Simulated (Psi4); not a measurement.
Here is a job for Psi4.
```
memory 2 GB

molecule {
1 2
C    -0.87340843   -0.80923459    0.02324144
C    -0.93582723    0.56936153   -0.31395968
N     0.30855361    1.04717364   -0.14442309
C     1.11723326   -0.00347199    0.16146451
N     0.38254689   -1.08303382    0.31406948
H    -1.68251541   -1.50683412    0.15350116
H    -1.80191694    1.18026766   -0.50109949
H     0.61014762    2.00027835   -0.32430367
H     2.18859565    0.03737954    0.25989957
}

set {
  basis sto-3g
  reference uks
  scf_type pk
  puream true
  d_convergence 1e-8
  dft_radial_points 99
  dft_spherical_points 590
}

energy('blyp')
print_variables()
```

Q: What does this run give for the number of basis functions, total energy, nuclear repulsion energy?

A: 
```json
{
  "number_of_basis_functions": "29",
  "total_energy": "-445.881042 Ry",
  "nuclear_repulsion_energy": "164.3056 Eh"
}
```

These values belong to the state on which the SCF converged, which isn't shown to be the lowest.

Q: Roughly what does it cost on one core?

A: roughly 13 core-seconds.
